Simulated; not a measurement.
The numbers below are computed, except where a source is named.
Am, 95 electrons, occupied as [Rn] 5f7 7s2. Level of theory: non-relativistic Kohn-Sham, exchange-only LDA, spin-polarised, spherical densities, point nucleus; open shells are filled with parallel spins first (spin-orbit coupling, left out, can overturn this in heavy ions); relativity is left out, which matters for an element this heavy (a radial shooting solver on a logarithmic mesh with Libxc functionals).

Unscreened Slater integrals over Kohn-Sham orbitals (hartree). They are taken over the spin-up orbitals.

F0(7s,7s): 0.18923
F0(7s,5f): 0.24488
G3(7s,5f): 0.0085734
F0(7s,6p): 0.23772
G1(7s,6p): 0.014285
F0(7s,6s): 0.24015
G0(7s,6s): 0.0080780
F0(5f,5f): 0.76404
F2(5f,5f): 0.37851
F4(5f,5f): 0.24661
F6(5f,5f): 0.18086
F0(5f,6p): 0.56752
F2(5f,6p): 0.23622
G2(5f,6p): 0.14092
G4(5f,6p): 0.10577
F0(5f,6s): 0.62012
G3(5f,6s): 0.15321
F0(6p,6p): 0.49084
F2(6p,6p): 0.26760
F0(6p,6s): 0.51944
G1(6p,6s): 0.35540
F0(6s,6s): 0.55504

Derived for the open shells (J is the average intra-shell exchange parameter used in DFT+U). 5f: F4/F2 = 0.652, F6/F2 = 0.478, J = (286 F2 + 195 F4 + 250 F6)/6435 = 0.03132 hartree.

Time and hardware: the calculation behind this took 0.49 s on one thread (processor not recorded).
